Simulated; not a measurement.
Dispersion coefficients C6 (hartree bohr^6) between ground-configuration atoms and ions, from the Casimir-Polder integral (3/pi) of alpha_A(iw) alpha_B(iw). All-electron calculation, scalar-relativistic Kohn-Sham, LB94 model potential, spin-unpolarised, spherical densities, finite nucleus; Fermi nuclear charge, rms radius of each element as measured or else 0.836 A^(1/3) + 0.57 fm. Program: a radial shooting solver on a logarithmic mesh with Libxc functionals. Response by self-consistent Sternheimer equations with the Hartree and adiabatic LDA kernel, the relativistic mass of each level held fixed and spin-orbit coupling left out. For heavy and open-shell atoms this level of theory can miss by tens of per cent.

\begin{tabular}{lrrrrrr}
C6 & Sn & Kr & Sb & Ra & S & Kr+ \\ \hline
Sn & 473.5 &  &  &  &  &  \\
Kr & 236.6 & 130.0 &  &  &  &  \\
Sb & 455.1 & 231.6 & 439.1 &  &  &  \\
Ra & 1115 & 509.4 & 1051 & 2903 &  &  \\
S & 250.4 & 132.3 & 243.5 & 557.1 & 137.3 &  \\
Kr+ & 162.0 & 91.60 & 159.4 & 340.5 & 91.88 & 65.18 \\
\end{tabular}

Static polarisabilities (bohr^3): Sn ([Kr] 4d10 5s2 5p2) 47.26, Kr ([Kr]) 16.93, Sb ([Kr] 4d10 5s2 5p3) 41.99, Ra ([Rn] 7s2) 168.4, S ([Ne] 3s2 3p4) 20.06, Kr+ ([Ar] 3d10 4s2 4p5) 10.65. The combination rule 2 Ca Cb / ((alpha_b/alpha_a) Ca + (alpha_a/alpha_b) Cb) gives 532.1 for S-Ra, against 557.1 from the integral.

Time and hardware: 6 timed runs behind this took 0.3 to 4.1 s of wall time each (median 0.62 s), on one thread (processor not recorded).
